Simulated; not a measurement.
C$_{2}$H$_{10}$BN, triplet, at the geometry of the source list (a higher spin typed on purpose: for a closed-shell molecule this is an excited state); the program with SC-NEVPT2/STO-3G, CASSCF(4,5).

The input:
Input:
```yaml
crystal:
  periodic: [false, false, false]
  atoms:
    - {symbol: B, position_ang: [1.26020000, 0.28390000, 0.81230000]}
    - {symbol: H, position_ang: [1.85310000, -0.72140000, 1.06560000]}
    - {symbol: H, position_ang: [1.76700000, 0.91240000, -0.06500000]}
    - {symbol: H, position_ang: [1.04010000, 0.93760000, 1.78550000]}
    - {symbol: C, position_ang: [-0.11100000, -1.14090000, -0.83980000]}
    - {symbol: N, position_ang: [-0.21510000, -0.19050000, 0.25820000]}
    - {symbol: C, position_ang: [-1.04030000, 0.95310000, -0.10690000]}
    - {symbol: H, position_ang: [-1.09610000, -1.46880000, -1.18590000]}
    - {symbol: H, position_ang: [0.41770000, -0.66490000, -1.66360000]}
    - {symbol: H, position_ang: [0.46640000, -2.00490000, -0.51880000]}
    - {symbol: H, position_ang: [-0.62900000, -0.65580000, 1.06190000]}
    - {symbol: H, position_ang: [-2.04250000, 0.64620000, -0.42110000]}
    - {symbol: H, position_ang: [-0.55490000, 1.48450000, -0.92360000]}
    - {symbol: H, position_ang: [-1.11570000, 1.62940000, 0.74110000]}
basis:
  gaussian:
    orbitals: STO-3G
correlation: {method: sc_nevpt2, electrons: all, active_space: {window: {electrons: 4, orbitals: 5}}}
magnetization: {spin_polarized: false, initial_magnetization: 2}
```

Problem. Write the output that the program gives for this input, abridged.

Solution. 
```
Functional definition: HF
423 factors; integrals over basis functions are off by at most 5.7e-5 eV
mean field evaluation 1: about -4300.9283 eV, gradient 2.2e1 eV
mean field evaluation 2: about -4301.2881 eV, gradient 2.1e1 eV
mean field evaluation 4: about -4304.6262 eV, gradient 8.7e0 eV
mean field evaluation 8: about -4305.6447 eV, gradient 4.8e-1 eV
mean field evaluation 16: about -4305.6825 eV, gradient 5.4e-2 eV
mean field evaluation 32: about -4305.6667 eV, gradient 2.3e-1 eV
mean field evaluation 64: about -4304.6282 eV, gradient 2.9e-3 eV
mean field evaluation 96: about -4305.3337 eV, gradient 2.9e-1 eV
mean field -4305.68255853 eV, -158.2309155296 hartree, gradient 2.4e-6 eV, S^2 2.000000; 8 other end points of the search recorded, 0 dependent functions left out
reference -4305.68255853 eV, -158.2309155296 hartree; 18, 16 occupied and 12, 14 virtual orbitals, 423 factors
state -4306.36969486 eV, -158.2561673240 hartree
state -4306.36969486 eV, -158.2561673240 hartree; corrected -4311.29754636 eV, -158.4372625261 hartree
state -4306.14597196 eV, -158.2479456589 hartree
state -4306.14597196 eV, -158.2479456589 hartree; corrected -4311.10307550 eV, -158.4301158539 hartree
state -4306.36969486 eV, -158.2561673240 hartree; corrected -4311.29754636 eV, -158.4372625261 hartree
the orbitals are reached from a further start. From the first start the search ends at -4306.14597144 eV, -158.2479456399 hartree
Total energy: -4311.29754636 eV, -158.4372625261 hartree
```
